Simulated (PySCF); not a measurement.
These 2 structures share the formula C6HF5. The calculation used PBE0-D3(BJ)/def2-SVP geometry optimisation, gas phase in PySCF. One conformer each; no zero-point energy, no entropy. No frequencies were run at this level. Point groups hold within 0.08 Å.

Task: Order them by energy at this level, lowest first, and give relative energies in kcal/mol.
A. `FC=C=C=C=C(F)C(F)(F)F`
B. `Fc1cc(F)c(F)c(F)c1F`

Result: B (0.0), A (67.1).

As drawn, the lower has an aromatic ring, which the higher lacks; the higher has cumulated double bonds, two fluorines on one carbon and a C=C bond outside aromatic rings, which the lower lacks.

```json
{"SMILES": "Fc1cc(F)c(F)c(F)c1F", "E (Eh)": "-727.13203", "E rel (kcal/mol)": "0.0", "dipole (D)": "1.27", "point group": "C2v", "A, B, C (MHz)": "1486, 1032, 608.9"}
{"SMILES": "FC=C=C=C=C(F)C(F)(F)F", "E (Eh)": "-727.02505", "E rel (kcal/mol)": "67.1", "dipole (D)": "2.48", "point group": "C1", "A, B, C (MHz)": "2636, 385.9, 363.9"}
```

Of two timed runs behind this (PBE0-D3(BJ)/def2-SVP geometry optimisation; inputs of 12 atoms), the shorter took 53 s of wall time and the longer 97 s, on 1 to 2 threads of AMD EPYC 7R13 or Intel Xeon Platinum 8488C. The hosts were shared with other jobs, which can slow a run.
